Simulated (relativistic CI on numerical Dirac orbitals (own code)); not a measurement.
# Radial parameters of Fl¹⁴⁺

These numbers are calculated, not measured: Dirac-Coulomb-Breit CI, separate exchange-only KLI orbitals for each configuration, a model potential for QED, unscaled Slater integrals (own radial code, finite nucleus).

Slater integrals F^k, G^k are unscaled and averaged over j, outside the closed core [Xe] 4f14 5d10; ζ comes from projecting the Hamiltonian with its Breit term on Σ l·s of the shell.

- 5f¹⁴6s²6p⁵6d: ζ(6p) = 336110, F^2(6p,6d) = 90586, G^1(6p,6d) = 101010, G^3(6p,6d) = 65639, ζ(6d) = 22790 cm⁻¹; <r>(6p) = 1.013, <r^2>(6p) = 1.145, <r>(6d) = 1.223, <r^2>(6d) = 1.663 (bohr units).
- 5f¹⁴6s²6p⁵6f: ζ(6p) = 339130, F^2(6p,6f) = 64447, G^2(6p,6f) = 39044, G^4(6p,6f) = 28038, ζ(6f) = 2741.3 cm⁻¹; <r>(6p) = 1.011, <r^2>(6p) = 1.14, <r>(6f) = 1.542, <r^2>(6f) = 2.656 (bohr units).
- 5f¹⁴6s6p⁶6d: G^2(6s,6d) = 55995, ζ(6d) = 22493 cm⁻¹; <r>(6s) = 0.8603, <r^2>(6s) = 0.8214, <r>(6d) = 1.221, <r^2>(6d) = 1.658 (bohr units).

Averages of the first 10 configurations, taken without configuration mixing, which lowers the lowest level and can move excited configurations by several eV; other configurations of the list can lie among them:

```tsv
Configuration	Parity	States	Average energy above the lowest level (eV)
5f¹⁴6s²6p⁶	even	1	0.0
5f¹⁴6s²6p⁵6d	odd	60	83.4
5f¹⁴6s²6p⁵6f	even	84	151.5
5f¹⁴6s6p⁶6d	even	20	173.7
5f¹³6s²6p⁶6d	odd	140	109.7
5f¹⁴6s²6p⁵7s	odd	12	111.4
5f¹³6s²6p⁶5g	odd	252	186.9
5f¹⁴6s²6p⁵6g	odd	108	207.7
5f¹³6s²6p⁶7s	odd	28	138.8
5f¹⁴6s6p⁶6f	odd	28	242.6
```

Timing: the run behind this took 1.3 s of wall time on one thread of Arm Neoverse V2. The host was shared with other jobs, which can slow a run.
